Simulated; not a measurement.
Relaxation of a periodic cell of 19 atoms, B₉PdN₉ (surface hBN monolayer, adsorbate Pd), to a largest force component of 0.03 eV/Å in at most 60 steps.

Computed with DFT PBEsol, scalar-relativistic, plane waves, PAW. Settings: cutoff 420 eV, k mesh 2x2x1, gaussian smearing 0.02 eV, no spin polarisation.

```xyz
19
Lattice="7.5300 0.0000 0.0000 -3.7650 6.5212 0.0000 0.0000 0.0000 12.0000" Properties=species:S:1:pos:R:3:forces:R:3
B 0.000 0.000 1.000 0.02 -0.02 -0.04
N 1.255 0.725 1.000 -0.02 0.01 0.01
B -1.255 2.174 1.000 0.56 -0.32 0.40
N 0.000 2.898 1.000 -0.04 0.05 -0.09
B -2.510 4.347 1.000 0.05 0.60 0.80
N -1.255 5.072 1.000 0.18 0.03 -0.17
B 2.510 0.000 1.000 0.05 0.00 -0.02
N 3.765 0.725 1.000 0.04 -0.30 -0.24
B 1.255 2.174 1.000 0.03 -0.01 -0.03
N 2.510 2.898 1.000 -0.43 0.16 -0.38
B 0.000 4.347 1.000 0.00 0.05 -0.02
N 1.255 5.072 1.000 0.01 -0.01 0.02
B 5.020 0.000 1.000 -0.07 -0.01 -0.02
N 6.275 0.725 1.000 -0.05 0.00 -0.12
B 3.765 2.174 1.000 -0.50 -0.37 0.96
N 5.020 2.898 1.000 0.28 -0.05 -0.46
B 2.510 4.347 1.000 -0.08 0.04 0.04
N 3.765 5.072 1.000 -0.24 0.24 -0.34
Pd 4.491 3.064 3.090 0.22 -0.07 -0.32
```

Problem. Where does it end, and by what steps?

Solution. The forces met the threshold. The force dipped under the threshold on the way, but the program's further checks kept it going. Limits of this set-up: slab without dipole correction. After 6 steps the energy has fallen by 0.173 eV; Pd19 moved furthest, 0.54 Å.

```
step  energy less start (eV)  largest force component (eV/Å)  accepted
   0                  0.0000                           0.963       yes
   1                 -0.1077                           0.446       yes
   2                 -0.1408                           0.164       yes
   3                 -0.1576                           0.159       yes
   4                 -0.1725                           0.017       yes
   5                 -0.1725                           0.017       yes
   6                 -0.1729                           0.016       yes
```

```xyz
19
Lattice="7.5300 0.0000 0.0000 -3.7650 6.5212 0.0000 0.0000 0.0000 12.0000" Properties=species:S:1:pos:R:3
B -0.029 0.009 1.002
N 1.227 0.734 1.013
B -1.270 2.175 1.055
N -0.021 2.910 1.000
B -2.538 4.372 1.056
N -1.277 5.086 1.000
B 2.482 0.009 1.002
N 3.736 0.726 1.000
B 1.227 2.183 1.003
N 2.475 2.910 1.000
B -0.026 4.358 0.984
N 1.227 5.081 0.965
B 4.992 0.006 0.983
N 6.248 0.726 0.999
B 3.723 2.175 1.056
N 4.992 2.907 0.958
B 2.479 4.358 0.984
N 3.731 5.085 1.000
Pd 5.001 2.903 3.031
```

The run took 51 s on 1 CPU thread of a shared host.
